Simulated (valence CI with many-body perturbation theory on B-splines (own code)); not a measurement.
**Cf¹⁷⁺: electric-dipole lines**

Calculated by configuration interaction combined with many-body perturbation theory (CI+MBPT): three valence electrons over a frozen Dirac-Fock core [Xe] 4f14 5d10, radial functions for each j: 8 s, 8 p, 9 d, 9 f, 6 g, 3 h, 2 i, with the one-electron correlation potential Σ1, the two-electron term Σ2, the three-electron term Σ3, Breit, model QED; selected CI, second order for the rest (own B-spline code, finite nucleus).

No measured spectrum was set against this ion. As an estimate, terms of the open shell hold to a few per cent of their energy, and close levels can change places; configurations with another count of f electrons can be misplaced by thousands of cm⁻¹. Core correlation moves these levels by up to 21000 cm⁻¹, and in measured spectra 5 to 20 % of such shifts remained as error; rates that hang on mixing are uncertain with them.

Lines 51 to 100 of 222 in falling wavelength, among levels below 478380 cm⁻¹, chosen from the strongest by gf and those to the six lowest levels. Wavelengths and rates use the calculated energies, so an error of 5000 cm⁻¹ moves a line at 45.54 nm by 2.3 % and its rate by three times that or more. Electric multipoles are in the length gauge, E1 and E2 with the static RPA response of the core. Weak lines are less certain than strong ones. Lines between different terms over intervals too small for the method are left out, as are lines whose strength nearly cancels. Where a level lies close to another of its J and parity, the split of strength between their lines is uncertain. The highest levels of a list are the least certain.

Levels are named by their leading jj configuration (3d3/2^4 stands for four electrons in 3d with j = 3/2), which in mixed levels can hold well under half, so a name can repeat and another be missing. Letters in brackets count levels of one name in rising energy.

```
λ vac (nm)                          Upper                        Lower   A (s⁻¹)  log gf  Branch %
     45.54      (5f5/2 5f7/2 6p1/2) J=5/2   (5f5/2 5f7/2 6s) J=3/2 [b]  2.01e+08   -1.43       3.2
     45.48  (5f5/2 5f7/2 6p1/2) J=9/2 [a]  (5f5/2 5f7/2 6s) J=11/2 [b]  1.22e+08   -1.42       2.6
     45.39          (5f5/2^2 6p1/2) J=7/2   (5f5/2 5f7/2 6s) J=9/2 [b]  3.57e+08   -1.05       4.8
     45.33     (5f7/2 6s 6p1/2) J=7/2 [a]           (5f7/2 6s^2) J=7/2  4.82e+08   -0.93      77.3
     45.17                (5f5/2^3) J=3/2           (5f5/2^2 6s) J=5/2  3.58e+08   -1.36      40.1
     45.00     (5f5/2 5f7/2 6s) J=7/2 [a]           (5f5/2 6s^2) J=5/2  2.32e+08   -1.25      99.9
     44.85     (5f5/2 5f7/2 6s) J=3/2 [a]           (6s^2 6p1/2) J=1/2  1.05e+07   -2.90      10.3
     44.68                (5f5/2^3) J=3/2           (5f5/2^2 6s) J=3/2  1.58e+08   -1.72      17.7
     44.66  (5f5/2 5f7/2 6p1/2) J=7/2 [a]   (5f5/2 5f7/2 6s) J=5/2 [b]  1.56e+08   -1.43       2.4
     44.64     (5f5/2 5f7/2 6s) J=5/2 [b]           (5f7/2 6s^2) J=7/2  8.58e+06   -2.81      11.6
     44.52                (5f5/2^3) J=5/2   (5f5/2 6s 6p1/2) J=5/2 [a]  4.34e+08   -1.11      19.3
     44.51  (5f5/2 5f7/2 6p1/2) J=9/2 [a]   (5f7/2 6s 6p1/2) J=7/2 [a]  7.39e+07   -1.66       1.6
     44.44     (5f5/2^2 5f7/2) J=11/2 [b]          (5f7/2^2 6s) J=13/2  1.29e+08   -1.34       5.2
     44.40         (6s 6p1/2 6p3/2) J=5/2           (6s^2 6p3/2) J=3/2  1.04e+09   -0.73       3.1
     44.31      (5f5/2^2 5f7/2) J=5/2 [a]   (5f5/2 5f7/2 6s) J=7/2 [a]  1.30e+08   -1.64       8.9
     44.23     (5f5/2^2 5f7/2) J=11/2 [b]   (5f5/2 5f7/2 6s) J=9/2 [b]  6.20e+08   -0.66      25.2
     44.13             (5f7/2^2 6s) J=9/2           (5f7/2 6s^2) J=7/2  3.48e+08   -0.99     100.0
     43.99  (5f5/2 5f7/2 6p1/2) J=7/2 [a]   (5f7/2 6s 6p1/2) J=7/2 [a]  1.89e+08   -1.36       2.9
     43.82      (5f5/2^2 5f7/2) J=7/2 [a]   (5f5/2 5f7/2 6s) J=7/2 [a]  1.76e+08   -1.39      25.0
     43.58     (5f5/2^2 5f7/2) J=11/2 [a]           (5f5/2^2 6s) J=9/2  8.18e+06   -2.55      13.8
     43.48  (5f5/2 5f7/2 6p1/2) J=7/2 [a]   (5f5/2 6s 6p1/2) J=5/2 [b]  9.63e+07   -1.66       1.5
     43.47     (5f5/2 5f7/2 6s) J=3/2 [b]           (6s^2 6p1/2) J=1/2  2.51e+07   -2.55      22.9
     43.39      (5f5/2 5f7/2^2) J=9/2 [a]   (5f5/2 5f7/2 6s) J=9/2 [b]  1.77e+08   -1.30       7.0
     43.37         (5f5/2 6s 6p1/2) J=7/2           (5f5/2 6s^2) J=5/2  2.01e+09   -0.34      95.8
     43.25      (5f5/2^2 5f7/2) J=5/2 [a]   (5f5/2 6s 6p1/2) J=5/2 [a]  2.39e+08   -1.40      16.3
     43.23                (5f5/2^3) J=5/2           (5f5/2^2 6s) J=5/2  2.63e+08   -1.35      11.7
     43.05     (5f5/2 5f7/2 6s) J=5/2 [a]           (5f5/2 6s^2) J=5/2  7.28e+08   -0.92     100.0
     43.03      (5f5/2^2 5f7/2) J=5/2 [b]       (5f5/2 6s 6p1/2) J=7/2  2.77e+08   -1.34      26.5
     43.03     (5f5/2 5f7/2 6s) J=7/2 [b]           (5f5/2 6s^2) J=5/2  2.35e+08   -1.28      88.6
     42.79                (5f5/2^3) J=5/2           (5f5/2^2 6s) J=3/2  1.05e+09   -0.76      46.9
     42.77          (5f5/2^2 6p1/2) J=9/2           (5f5/2^2 6s) J=9/2  2.30e+09   -0.20      34.6
     42.77     (5f5/2 5f7/2 6p1/2) J=11/2          (5f7/2^2 6s) J=13/2  6.46e+08   -0.67      12.2
     42.75  (5f5/2 5f7/2 6p1/2) J=9/2 [a]   (5f5/2 5f7/2 6s) J=7/2 [b]  6.02e+08   -0.78      13.0
     42.69      (5f5/2^2 5f7/2) J=7/2 [b]   (5f5/2 5f7/2 6s) J=9/2 [a]  1.39e+08   -1.52      29.1
     42.65  (5f5/2 5f7/2 6p1/2) J=9/2 [a]   (5f5/2 5f7/2 6s) J=9/2 [b]  8.65e+07   -1.63       1.9
     42.61     (5f5/2^2 5f7/2) J=11/2 [b]   (5f5/2 5f7/2 6s) J=9/2 [a]  3.90e+08   -0.90      15.8
     42.58     (5f5/2 5f7/2 6p1/2) J=11/2   (5f5/2 5f7/2 6s) J=9/2 [b]  1.15e+09   -0.42      21.7
     42.55         (5f5/2 6s 6p1/2) J=3/2           (5f5/2 6s^2) J=5/2  2.16e+09   -0.63      99.0
     42.54  (5f5/2 5f7/2 6p1/2) J=9/2 [b]   (5f7/2 6s 6p1/2) J=7/2 [a]  2.51e+08   -1.17       4.4
     42.27  (5f5/2 5f7/2 6p1/2) J=7/2 [a]   (5f5/2 5f7/2 6s) J=7/2 [b]  1.53e+08   -1.49       2.3
     42.26      (5f5/2 5f7/2 6p1/2) J=5/2       (5f5/2 6s 6p1/2) J=3/2  2.21e+08   -1.45       3.5
     42.26  (5f5/2 5f7/2 6p1/2) J=7/2 [a]   (5f5/2 5f7/2 6s) J=5/2 [a]  5.49e+08   -0.93       8.4
     42.18  (5f5/2 5f7/2 6p1/2) J=7/2 [a]   (5f5/2 5f7/2 6s) J=9/2 [b]  9.03e+08   -0.72      13.8
     42.17         (5f7/2 6s 6p1/2) J=9/2           (5f7/2 6s^2) J=7/2  2.13e+09   -0.24     100.0
     42.09     (5f5/2^2 5f7/2) J=11/2 [b]  (5f5/2 5f7/2 6s) J=11/2 [a]  7.63e+08   -0.61      31.0
     42.06             (5f7/2^2 6s) J=7/2           (5f7/2 6s^2) J=7/2  1.37e+07   -2.54      96.6
     42.04         (5f5/2 5f7/2 6s) J=1/2           (6s^2 6p1/2) J=1/2  1.29e+09   -1.17     100.0
     42.04      (5f5/2 5f7/2^2) J=9/2 [b]   (5f5/2 5f7/2 6s) J=7/2 [b]  1.15e+08   -1.52      11.6
     42.03      (5f5/2^2 5f7/2) J=5/2 [a]           (5f5/2^2 6s) J=5/2  3.49e+08   -1.26      23.8
     41.95  (5f5/2 5f7/2 6p1/2) J=7/2 [a]       (5f5/2 6s 6p1/2) J=7/2  1.80e+08   -1.42       2.8
```

Timing: the calculation behind this took 6.9 min of wall time on one thread of Intel Xeon Platinum 8259CL (Skylake/Cascade Lake). The host was shared, so the time is rough.
